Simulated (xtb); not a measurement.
The xtb input:
```
$ xtb mol.xyz --gfn 2 --uhf 1 --vipea --json

# file mol.xyz
6

O      1.42718126    -0.12789257     0.47029264
P      0.19930598     0.02167539    -0.31483825
O     -0.89924470    -1.16220641     0.03202880
O     -0.64801295     1.33248531     0.10149128
H     -0.49333564    -2.02094205     0.15200512
H     -1.53564299     1.35672076    -0.25993305
```

Problem. What does this run give for the vertical electron affinity (with the method's empirical shift), vertical ionisation energy (with the method's empirical shift)?

Solution. 
```json
{
 "vertical electron affinity (with the method's empirical shift)": "2.05 eV",
 "vertical ionisation energy (with the method's empirical shift)": "8.99 eV"
}
```
